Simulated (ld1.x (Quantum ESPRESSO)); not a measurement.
**Logarithmic derivatives: Ac (Z = 89), PAW**

```
Element                 : actinium
Generator               : ld1.x (Quantum ESPRESSO) 7.5
Type                    : PAW
Functional              : PBE
Relativity              : scalar-relativistic
Frozen core             : [Xe] 4f14 5d10
Valence charge          : 11
Reference configuration : 6s2 6p6 6d1.5 7s1.5 7p0
Partial waves           : 6s (bound): rcut 2.35, rcutus 2.50 bohr; 7s (bound): rcut 2.35, rcutus 2.50 bohr; 6p (bound): rcut 3.80, rcutus 4.05 bohr; 7p (bound, empty): rcut 3.80, rcutus 4.05 bohr; 6d (bound): rcut 3.10, rcutus 3.75 bohr; 6d channel at 4.65 Ry: rcut 3.10, rcutus 3.75 bohr; 5f channel at 0.05 Ry: rcut 1.10, rcutus 1.50 bohr; 5f channel at 4.55 Ry: rcut 1.10, rcutus 1.50 bohr
Local potential         : all-electron potential smoothed inside 2.50 bohr (lloc = -1)
Core correction         : Bessel-smoothed model core inside 1.55 bohr
Augmentation charge     : BESSEL, radius 1.20 bohr
```

The phase is arctan(r·u′/u) with u = r·R(r), unwrapped; energies in Ry, scanned from -5 to 5 Ry. A pole is an energy at which the radial function vanishes at the test radius. The pseudo phase is shifted by a multiple of π to meet the all-electron one at the reference energy, and phase errors are pseudo minus all-electron; the curves can meet again beyond the range given. Levels narrower than the energy grid can be missing from the lists of poles.

Problem. For each channel, where are the poles, and over which energies does the pseudopotential scatter like the atom?

Solution.

| channel | radius (bohr) | reference energy (Ry) | poles, all-electron | poles, pseudo | unbroken range about the reference energy with phases within 0.05 rad | phase error 1 Ry above the reference energy (rad) |
| --- | --- | --- | --- | --- | --- | --- |
| p | 4.39 | -0.08 | -1.43, 1.21, 4.85 | -1.43, -1.06, 0.91 | -0.8 to 0.1 | -0.074 |
| d | 4.39 | -0.15 | 0.12, 2.59 | 0.12, 2.57 | below 1.0 | -0.012 |
| f | 4.39 | 0.05 | 0.09, 1.82, 4.78 | 0.09, 1.82, 4.78 | the whole range | +0.001 |

The ghost test of this file was not conclusive. Its overlap operator is not positive definite in a basis up to 400 Ry (lowest eigenvalue s -4.36, p -0.43), so the file is unfit for use: the generalised eigenproblem breaks down once the basis is large enough, and its test numbers describe a broken file.

Phases in the d channel:

```
E (Ry)  all-electron  pseudo
 -5.00         1.468   1.468
 -4.48         1.462   1.462
 -3.96         1.454   1.454
 -3.44         1.446   1.446
 -2.92         1.434   1.434
 -2.40         1.419   1.419
 -1.88         1.397   1.397
 -1.36         1.362   1.362
 -0.84         1.284   1.284
 -0.32         0.732   0.731
  0.20        -1.628  -1.629
  0.72        -1.918  -1.925
  1.24        -3.614  -3.679
  1.76        -4.522  -4.530
  2.28        -4.665  -4.669
  2.80        -4.739  -4.741
  3.32        -4.808  -4.811
  3.84        -4.939  -4.942
  4.36        -5.958  -5.964
  4.88        -7.596  -7.597
```

Time and hardware: the run behind this took 2.8 s on one thread (processor not recorded).
